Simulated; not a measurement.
The thulium ion Tm13+, 56 electrons, occupied as [Kr] 4d10 4f9 5s1.

All-electron calculation, Dirac Kohn-Sham, BLYP, spin-unpolarised, spherical densities, finite nucleus; open shells fill j = l - 1/2 first; Fermi nuclear charge, rms radius 5.2256 fm. Program: a radial shooting solver on a logarithmic mesh with Libxc functionals.

Energy parts (Ry):
part                       energy
total                 -27053.9671
kinetic                29960.1312
electron-nucleus      -65944.6370
Hartree                 9486.9264
exchange-correlation    -556.3876

Orbitals (lengths in bohr, moments of r in powers of bohr; r(max) is where P^2 peaks; r(90%) holds 90 % of the orbital's charge):
orbital  occ.  eigenvalue (Ry)   r(max)      <r>  r(90%)  small-component weight
1s1/2       2        -4371.721  0.01261  0.02001  0.0363                6.68e-02
2s1/2       2        -753.5580  0.07207  0.08430   0.131                1.50e-02
2p1/2       2        -719.3348  0.05402  0.07007   0.116                1.50e-02
2p3/2       4        -647.2569  0.06034  0.07745   0.126                1.38e-02
3s1/2       2        -184.5738   0.2035   0.2205   0.324                4.84e-03
3p1/2       2        -169.4847   0.1911   0.2102   0.316                4.79e-03
3p3/2       4        -154.2599   0.2043   0.2241   0.335                4.43e-03
3d3/2       4        -128.4647   0.1610   0.1972   0.307                4.31e-03
3d5/2       6        -125.1367   0.1647   0.2015   0.313                4.21e-03
4s1/2       2        -51.71525   0.4634   0.4939   0.709                1.59e-03
4p1/2       2        -45.61433   0.4647   0.5009   0.728                1.51e-03
4p3/2       4        -42.09107   0.4921   0.5309   0.770                1.38e-03
4d3/2       4        -31.99478   0.4918   0.5499   0.821                1.21e-03
4d5/2       6        -31.33565   0.5004   0.5597   0.835                1.18e-03
4f5/2       6        -18.82359   0.4699   0.6126   0.977                8.67e-04
4f7/2       3        -18.70264   0.4740   0.6177   0.984                8.56e-04
5s1/2       1        -20.20966   0.9985    1.046    1.47                4.81e-04

The highest occupied level is 4f7/2 at -254.46 eV. Summed over all electrons, <r^2> = 12.22 bohr^2, which gives a Langevin (diamagnetic) susceptibility term of -9.68 x 10^-6 cm^3/mol.

Cost: the run behind this needed 0.13 s of wall time on one thread (processor not recorded).
